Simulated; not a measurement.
`[CH3][SnH2][NH][SiH3]` + H₂ → `[SiH3][NH][SnH3]` + CH₄  (hydrogenolysis of the Sn–C bond)

Gas-phase electronic energies from the program, PBE0-D4/def2-TZVP geometries. CCSD(T)/CBS is the MP2 limit (def2-TZVPP, def2-QZVPP) plus CCSD(T) − MP2 in def2-TZVPP, frozen cores. This one scheme is used for every species. Functionals use def2-TZVPP. def2 core potentials past Kr. For Sn outer-core shells are correlated without core-valence functions, which leaves a few kJ/mol of doubt a bond. One conformer a species, not always the lowest.

`[CH3][SnH2][NH][SiH3]`:

```xyz
13

C     1.717   -1.010    0.758
Sn    0.093   -1.240   -0.604
N    -0.654    0.613   -0.977
Si   -1.310    1.695    0.173
H     2.489   -0.389    0.304
H     1.359   -0.526    1.667
H     2.140   -1.981    1.017
H     0.576   -1.836   -2.132
H    -1.146   -2.214    0.068
H    -0.754    0.837   -1.956
H    -1.037    1.105    1.514
H    -0.690    3.050    0.119
H    -2.784    1.896    0.049
```

H₂:

Cartesian coordinates in Å:
```
H 0.273 0.248 -0.056
H -0.273 -0.248 0.056
```

`[SiH3][NH][SnH3]`:

Z-matrix (Å, degrees):
```
Si
N 1 1.713
H 1 1.489 2 106.5
H 1 1.491 2 112.5 3 119.4
H 1 1.492 2 113.9 3 -119.0
Sn 2 2.025 1 126.8 3 11.2
H 2 1.009 1 118.2 3 -177.9
H 6 1.704 2 107.5 1 -52.1
H 6 1.705 2 105.7 1 -172.3
H 6 1.709 2 109.8 1 67.9
```

CH₄:

```xyz
5

C     0.000    0.000    0.000
H     0.638    0.879    0.087
H     0.380   -0.648   -0.789
H    -1.016    0.310   -0.243
H    -0.002   -0.542    0.945
```

CCSD(T)/CBS gives -30.7 kJ/mol.

Q: Another level gave -43.0 kJ/mol. Which?
A. r2SCAN-D4/def2-TZVPP
B. revPBE-D4/def2-TZVPP
C. BHLYP/def2-TZVPP
D. r2SCAN0/def2-TZVPP

A: D. r2SCAN0 -43.0, revPBE-D4 -32.4, r2SCAN-D4 -38.2, BHLYP -52.9 kJ/mol.

Largest T1 diagnostic among the species: 0.012.

From PBE to PBE0 (25 % exact exchange), in def2-TZVPP and without D4, ΔE moves by −3.3 kJ/mol. In def2-TZVPP, CCSD(T) changes the Hartree–Fock value by +26.2 kJ/mol (the triples alone add +4.8 kJ/mol) and MP2 changes it by +33.8 kJ/mol. The D4 term adds +8.9 kJ/mol with B3LYP and +5.1 kJ/mol with PBE0; it sums over pairs of atoms, weighted by their polarisabilities, and B3LYP, whose exchange is more repulsive, gets the larger term.

CCSD(T)/CBS has its own doubt, a few kJ/mol and more with outer-core shells, so smaller differences from it don't rank the levels.

B3LYP here is the variant with VWN-RPA as its local correlation; programs differ in this.

Wall-clock times of runs on species here (2 to 13 atoms): revPBE-D4/def2-TZVPP single point (4 runs), 0.1 to 3.2 s each on 2 to 4 threads; PBE0-D4/def2-TZVPP single point (4 runs), 0.05 to 4.9 s each on 2 to 4 threads; CCSD(T)/def2-QZVPP single point (2 runs), 0.15 to 4.8 s each on 2 threads; MP2/def2-QZVPP single point (2 runs), 29 to 31 s each on 2 to 4 threads; PBE0-D4/def2-TZVP relaxation (4 runs), 0.15 s to 1.9 min each on 2 to 4 threads; CCSD(T)/def2-TZVPP single point (4 runs), 0.1 s to 5.6 min each on 2 to 4 threads. The processor was Arm Neoverse V1 (where recorded). Some hosts were shared, so the times are rough. The program was a development build.
